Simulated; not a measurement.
The nobelium ion No4+, 98 electrons, occupied as [Hg] 5f12 6p4 7p2 (not the ground configuration).

Calculated with a radial shooting solver on a logarithmic mesh with Libxc functionals: Dirac Kohn-Sham, revPBE, spin-unpolarised, spherical densities, finite nucleus; open shells are shared between the two j in proportion to 2j + 1; Fermi nuclear charge, rms radius 5.9 fm (estimated from 0.836 A^(1/3) + 0.57 fm).

Energy parts (hartree):
| part | energy |
|---|---|
| total | -36753.4247 |
| kinetic | 48005.1753 |
| electron-nucleus | -97462.8471 |
| Hartree | 13285.6715 |
| exchange-correlation | -581.4245 |

Orbitals (lengths in bohr, moments of r in powers of bohr):
orbital      occ.  eigenvalue (hartree)      <r^2>
1s1/2           2             -5495.315  0.0001930
2s1/2           2             -1070.896   0.002789
2p1/2           2             -1038.287   0.001866
2p3/2           4             -799.9388   0.003019
3s1/2           2             -280.5099    0.01816
3p1/2           2             -265.1549    0.01609
3p3/2           4             -208.7745    0.02209
3d3/2           4             -184.6655    0.01635
3d5/2           6             -174.0070    0.01792
4s1/2           2             -77.16325    0.08250
4p1/2           2             -69.93441    0.08108
4p3/2           4             -54.49277     0.1064
4d3/2           4             -43.11601     0.1030
4d5/2           6             -40.40721     0.1106
4f5/2           6             -25.41663    0.09896
4f7/2           8             -24.65517     0.1024
5s1/2           2             -19.59940     0.3337
5p1/2           2             -16.56597     0.3536
5p3/2           4             -12.49539     0.4638
5d3/2           4              -8.05492     0.5524
5d5/2           6              -7.45366     0.5961
5f5/2     5.14286              -2.49800      1.047
5f7/2     6.85714              -2.39979      1.099
6s1/2           2              -4.49082      1.514
6p1/2     1.33333              -3.52181      1.794
6p3/2     2.66667              -2.77730      2.435
7p1/2    0.666667              -1.22552      8.943
7p3/2     1.33333              -1.07520      11.20

The highest occupied level is 7p3/2 at -29.258 eV. The electron density at the nucleus is 1.45e+07 e/bohr^3.

The run behind this took 0.16 s of wall time on one thread (processor not recorded).
